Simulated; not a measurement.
## Molecular dynamics of Si₂₄H₁₁NF₃

The input (input.yaml):

```yaml
accuracy: low
crystal:
  lattice:
    - [11.518769, 0.0, 0.0]
    - [3.83959, 6.650365, 0.0]
    - [0.0, 0.0, 20.868765]
  atoms:
    - { symbol: H, position: [0.1111111, 0.1666667, 0.0479185] }
    - { symbol: H, position: [0.4444444, 0.1666667, 0.0479185] }
    - { symbol: H, position: [0.7777778, 0.1666667, 0.0479185] }
    - { symbol: H, position: [0.1111111, 0.6666667, 0.0479185] }
    - { symbol: H, position: [0.4444444, 0.6666667, 0.0479185] }
    - { symbol: H, position: [0.7777778, 0.6666667, 0.0479185] }
    - { symbol: Si, position: [0.1111111, 0.1666667, 0.1197963] }
    - { symbol: Si, position: [0.4444444, 0.1666667, 0.1197963] }
    - { symbol: Si, position: [0.7777778, 0.1666667, 0.1197963] }
    - { symbol: Si, position: [0.1111111, 0.6666667, 0.1197963] }
    - { symbol: Si, position: [0.4444444, 0.6666667, 0.1197963] }
    - { symbol: Si, position: [0.7777778, 0.6666667, 0.1197963] }
    - { symbol: Si, position: [-0.1111111, 0.3333333, 0.1573525] }
    - { symbol: Si, position: [0.2222222, 0.3333333, 0.1573525] }
    - { symbol: Si, position: [0.5555556, 0.3333333, 0.1573525] }
    - { symbol: Si, position: [-0.1111111, 0.8333333, 0.1573525] }
    - { symbol: Si, position: [0.2222222, 0.8333333, 0.1573525] }
    - { symbol: Si, position: [0.5555556, 0.8333333, 0.1573525] }
    - { symbol: Si, position: [-0.1111111, 0.3333333, 0.2700213] }
    - { symbol: Si, position: [0.2222222, 0.3333333, 0.2700213] }
    - { symbol: Si, position: [0.5555556, 0.3333333, 0.2700213] }
    - { symbol: Si, position: [-0.1111111, 0.8333333, 0.2700213] }
    - { symbol: Si, position: [0.2222222, 0.8333333, 0.2700213] }
    - { symbol: Si, position: [0.5555556, 0.8333333, 0.2700213] }
    - { symbol: Si, position: [0.0, 0.0, 0.3075776] }
    - { symbol: Si, position: [0.3333333, 0.0, 0.3075776] }
    - { symbol: Si, position: [0.6666667, 0.0, 0.3075776] }
    - { symbol: Si, position: [0.0, 0.5, 0.3075776] }
    - { symbol: Si, position: [0.3333333, 0.5, 0.3075776] }
    - { symbol: Si, position: [0.6666667, 0.5, 0.3075776] }
    - { symbol: H, position: [0.3333333, 0.0, 0.3770594] }
    - { symbol: H, position: [0.6666667, 0.0, 0.3770594] }
    - { symbol: H, position: [0.0, 0.5, 0.3770594] }
    - { symbol: H, position: [0.3333333, 0.5, 0.3770594] }
    - { symbol: H, position: [0.6666667, 0.5, 0.3770594] }
    - { symbol: "N", position: [0.0016233, 0.821165, 0.5092979], spin: 1.0 }
    - { symbol: F, position: [0.0915372, 0.8885833, 0.5191452] }
    - { symbol: F, position: [-0.1332335, 0.956031, 0.5191452] }
    - { symbol: F, position: [0.0465662, 0.6188808, 0.5191452] }
magnetization:
  spin_polarized: true
basis:
  ecutwfc: 500.0
kpoints:
  mp_grid: { grid: [1, 2, 1] }
hamiltonian:
  xc: r2scan
  pseudopotentials: { kind: paw, paw: { folder: soft_1 } }
scf:
  occupations: { method: fermi_dirac, width: 0.05 }
  lower_state_search: "off"
md:
  timestep: 0.75
  n_steps: 30
  ensemble: nve
  initial_velocities: zero
  seed: 133051
  initial_site_velocities:
    - { site: 35, velocity: [0.0, 0.0, -0.036863] }
    - { site: 36, velocity: [0.0, 0.0, -0.036863] }
    - { site: 37, velocity: [0.0, 0.0, -0.036863] }
    - { site: 38, velocity: [0.0, 0.0, -0.036863] }
  constraints: [{ sites: [0, 1, 2, 3, 4, 5, 6, 7, 8, 9, 10, 11] }]
```

Run as:

```bash
$ dft run input.yaml --threads 4 --pin off --max-ram 10240MiB --backend cpu --events-out ev --progress --plain --runs-dir out
```

It starts from an unrelaxed structure (largest force component 8.28 eV/Å).

Output, in part (step lines):

```
md step     0: t =     0.00 fs  T =  1432.6 K  F+E_penalty+E_count = -18313.68492320 eV  E_kin = 4.999907 eV  conserved = -18308.68501623 eV  (22 SCF iters)
md step     1: t =     0.75 fs  T =  1440.3 K  F+E_penalty+E_count = -18313.71169310 eV  E_kin = 5.026548 eV  conserved = -18308.68514496 eV  (13 SCF iters)
md step     2: t =     1.50 fs  T =  1461.7 K  F+E_penalty+E_count = -18313.78700638 eV  E_kin = 5.101460 eV  conserved = -18308.68554619 eV  (13 SCF iters)
md step     3: t =     2.25 fs  T =  1495.4 K  F+E_penalty+E_count = -18313.90477386 eV  E_kin = 5.218837 eV  conserved = -18308.68593653 eV  (15 SCF iters)
md step     4: t =     3.00 fs  T =  1539.3 K  F+E_penalty+E_count = -18314.05865536 eV  E_kin = 5.372216 eV  conserved = -18308.68643962 eV  (16 SCF iters)
md step     5: t =     3.75 fs  T =  1591.5 K  F+E_penalty+E_count = -18314.24141581 eV  E_kin = 5.554380 eV  conserved = -18308.68703623 eV  (15 SCF iters)
md step     6: t =     4.50 fs  T =  1649.8 K  F+E_penalty+E_count = -18314.44534470 eV  E_kin = 5.757925 eV  conserved = -18308.68741992 eV  (14 SCF iters)
md step     7: t =     5.25 fs  T =  1712.6 K  F+E_penalty+E_count = -18314.66496047 eV  E_kin = 5.977113 eV  conserved = -18308.68784701 eV  (12 SCF iters)
md step     8: t =     6.00 fs  T =  1778.3 K  F+E_penalty+E_count = -18314.89456401 eV  E_kin = 6.206161 eV  conserved = -18308.68840296 eV  (12 SCF iters)
md step     9: t =     6.75 fs  T =  1844.5 K  F+E_penalty+E_count = -18315.12658257 eV  E_kin = 6.437481 eV  conserved = -18308.68910170 eV  (12 SCF iters)
md step    10: t =     7.50 fs  T =  1908.6 K  F+E_penalty+E_count = -18315.35112748 eV  E_kin = 6.661210 eV  conserved = -18308.68991715 eV  (11 SCF iters)
md step    11: t =     8.25 fs  T =  1967.2 K  F+E_penalty+E_count = -18315.55621833 eV  E_kin = 6.865430 eV  conserved = -18308.69078802 eV  (11 SCF iters)
md step    12: t =     9.00 fs  T =  2016.3 K  F+E_penalty+E_count = -18315.72866729 eV  E_kin = 7.037041 eV  conserved = -18308.69162606 eV  (11 SCF iters)
md step    13: t =     9.75 fs  T =  2052.5 K  F+E_penalty+E_count = -18315.85552647 eV  E_kin = 7.163206 eV  conserved = -18308.69232048 eV  (11 SCF iters)
md step    14: t =    10.50 fs  T =  2072.5 K  F+E_penalty+E_count = -18315.92586604 eV  E_kin = 7.233119 eV  conserved = -18308.69274738 eV  (11 SCF iters)
md step    15: t =    11.25 fs  T =  2074.5 K  F+E_penalty+E_count = -18315.93281163 eV  E_kin = 7.240029 eV  conserved = -18308.69278306 eV  (11 SCF iters)
md step    16: t =    12.00 fs  T =  2058.2 K  F+E_penalty+E_count = -18315.87558996 eV  E_kin = 7.183263 eV  conserved = -18308.69232689 eV  (11 SCF iters)
md step    17: t =    12.75 fs  T =  2025.7 K  F+E_penalty+E_count = -18315.76110853 eV  E_kin = 7.069746 eV  conserved = -18308.69136255 eV  (11 SCF iters)
md step    18: t =    13.50 fs  T =  1981.1 K  F+E_penalty+E_count = -18315.60416719 eV  E_kin = 6.914149 eV  conserved = -18308.69001786 eV  (10 SCF iters)
md step    19: t =    14.25 fs  T =  1930.3 K  F+E_penalty+E_count = -18315.42536071 eV  E_kin = 6.736772 eV  conserved = -18308.68858842 eV  (10 SCF iters)
md step    20: t =    15.00 fs  T =  1879.4 K  F+E_penalty+E_count = -18315.24651432 eV  E_kin = 6.559068 eV  conserved = -18308.68744600 eV  (10 SCF iters)
md step    21: t =    15.75 fs  T =  1833.3 K  F+E_penalty+E_count = -18315.08501411 eV  E_kin = 6.398148 eV  conserved = -18308.68686614 eV  (11 SCF iters)
md step    22: t =    16.50 fs  T =  1794.5 K  F+E_penalty+E_count = -18314.94967755 eV  E_kin = 6.262804 eV  conserved = -18308.68687335 eV  (11 SCF iters)
md step    23: t =    17.25 fs  T =  1763.1 K  F+E_penalty+E_count = -18314.84041667 eV  E_kin = 6.153186 eV  conserved = -18308.68723087 eV  (11 SCF iters)
md step    24: t =    18.00 fs  T =  1737.6 K  F+E_penalty+E_count = -18314.75176837 eV  E_kin = 6.064169 eV  conserved = -18308.68759913 eV  (11 SCF iters)
md step    25: t =    18.75 fs  T =  1716.4 K  F+E_penalty+E_count = -18314.67802008 eV  E_kin = 5.990295 eV  conserved = -18308.68772463 eV  (10 SCF iters)
md step    26: t =    19.50 fs  T =  1699.0 K  F+E_penalty+E_count = -18314.61713645 eV  E_kin = 5.929603 eV  conserved = -18308.68753353 eV  (10 SCF iters)
md step    27: t =    20.25 fs  T =  1686.2 K  F+E_penalty+E_count = -18314.57200929 eV  E_kin = 5.884898 eV  conserved = -18308.68711153 eV  (10 SCF iters)
md step    28: t =    21.00 fs  T =  1679.8 K  F+E_penalty+E_count = -18314.54923860 eV  E_kin = 5.862610 eV  conserved = -18308.68662892 eV  (10 SCF iters)
md step    29: t =    21.75 fs  T =  1682.0 K  F+E_penalty+E_count = -18314.55654951 eV  E_kin = 5.870282 eV  conserved = -18308.68626737 eV  (9 SCF iters)
md step    30: t =    22.50 fs  T =  1694.5 K  F+E_penalty+E_count = -18314.59995209 eV  E_kin = 5.913773 eV  conserved = -18308.68617860 eV  (9 SCF iters)
```

The run went to its last step. The conserved energy stayed within 0.2 meV per atom of its start (net change -0.03 meV per atom), so the integration is sound. A run of 0.022 ps of so small a system gives no equilibrium averages. Limits of this set-up: coarse k mesh, thin slab, slab without dipole correction, no dispersion correction for a molecule that may bind weakly, a typed lattice constant that wasn't relaxed here, low accuracy level.

Mean squared displacements from the first frame to the last: H 0.00 Å², Si 0.00 Å², N 1.99 Å², F 0.51 Å².

Last frame:

```xyz
39
Lattice="11.5188 0.0000 0.0000 3.8396 6.6504 0.0000 0.0000 0.0000 20.8688" Properties=species:S:1:pos:R:3
H 1.920 1.108 1.000
H 5.759 1.108 1.000
H 9.599 1.108 1.000
H 3.840 4.434 1.000
H 7.679 4.434 1.000
H 11.519 4.434 1.000
Si 1.920 1.108 2.500
Si 5.759 1.108 2.500
Si 9.599 1.108 2.500
Si 3.840 4.434 2.500
Si 7.679 4.434 2.500
Si 11.519 4.434 2.500
Si -0.001 2.216 3.272
Si 3.839 2.218 3.274
Si 7.678 2.219 3.274
Si 1.921 5.545 3.272
Si 5.757 5.544 3.272
Si 9.598 5.543 3.274
Si 0.000 2.212 5.652
Si 3.840 2.216 5.642
Si 7.680 2.215 5.642
Si 1.924 5.543 5.652
Si 5.756 5.542 5.652
Si 9.600 5.541 5.641
Si -0.001 0.001 6.375
Si 3.840 0.001 6.400
Si 7.678 0.001 6.400
Si 1.919 3.326 6.400
Si 5.759 3.326 6.400
Si 9.598 3.327 6.400
H 3.840 -0.012 7.938
H 7.679 -0.013 7.939
H 1.911 3.309 7.937
H 5.756 3.316 7.939
H 9.598 3.316 7.938
N 3.173 5.469 9.217
F 4.288 5.848 10.143
F 2.279 6.236 10.143
F 2.948 4.293 10.152
```

Run time: 33 min on 4 threads of Intel(R) Xeon(R) Platinum 8223CL CPU @ 3.00GHz (Skylake/Cascade Lake), with other jobs on the host, peak memory 5.4 GiB.
